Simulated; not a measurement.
Starting geometry of a relaxation: C2H11NSi2 (intended: SMILES CC(N)([SiH3])[SiH3]), positions of C1 and N3 exchanged.

```xyz
16

C      0.4721     0.1305     1.6176
C      0.0363     0.1422     0.2189
N      0.0376     1.5804    -0.3111
Si     1.1717    -0.9298    -0.8399
Si    -1.7056    -0.5588     0.1073
H     -0.6268     2.2208     0.3085
H      1.0628     2.0077    -0.2724
H     -0.3173     1.6157    -1.3641
H      0.4977    -0.8562     1.9661
H      1.4504     0.4974     1.6778
H      0.7084    -0.9100    -2.2355
H      1.1543    -2.3116    -0.3372
H      2.5431    -0.4039    -0.7734
H     -2.6152     0.2586     0.9236
H     -1.7131    -1.9421     0.6062
H     -2.1563    -0.5410    -1.2924
```
Charge 0, spin multiplicity 1.

Calculation: PBE/def2-TZVP, restricted.

After 43 energy evaluations the energy has fallen by 75.0 kcal/mol and it ends as a complex of C2H8Si2 + H3N (closest contact N3···H16 3.0 Å), SMILES C=C([SiH3])[SiH3].N. Against the start: No longer counted as bonds: C2–N3 (1.53 → 3.30 Å). The end point (C1): minimum of the loosely bound pieces.

Final geometry:
```xyz
16

C      0.7459    -0.2751     1.7560
C      0.2944    -0.6860     0.5558
N     -0.6533     2.2012    -0.7396
Si     1.5076    -1.3228    -0.7216
Si    -1.5478    -0.6734     0.1654
H     -0.2447     2.7191     0.0411
H      0.0670     2.1449    -1.4631
H     -1.4072     2.7787    -1.1180
H      0.0772     0.1199     2.5306
H      1.8074    -0.3122     2.0291
H      1.5369    -0.4174    -1.9165
H      1.1138    -2.6826    -1.2103
H      2.8846    -1.3888    -0.1348
H     -2.2898     0.2976     1.0249
H     -2.0704    -2.0474     0.4865
H     -1.8215    -0.4560    -1.2856
```

Another start of this set ends 8.99 kcal/mol lower at this level (the intended structure, SMILES CC(N)([SiH3])[SiH3]; Cs). Distances between the pieces and their soft modes are only loosely converged. Bonds are judged by distance (1.2 times the sum of covalent radii, 1.32 for bridging hydrogen, 1.5 where pieces are held stiffly; atoms across a flat four-ring of two O, N, S or halogen bridges, and doubly bridged s-block atoms, are not joined).
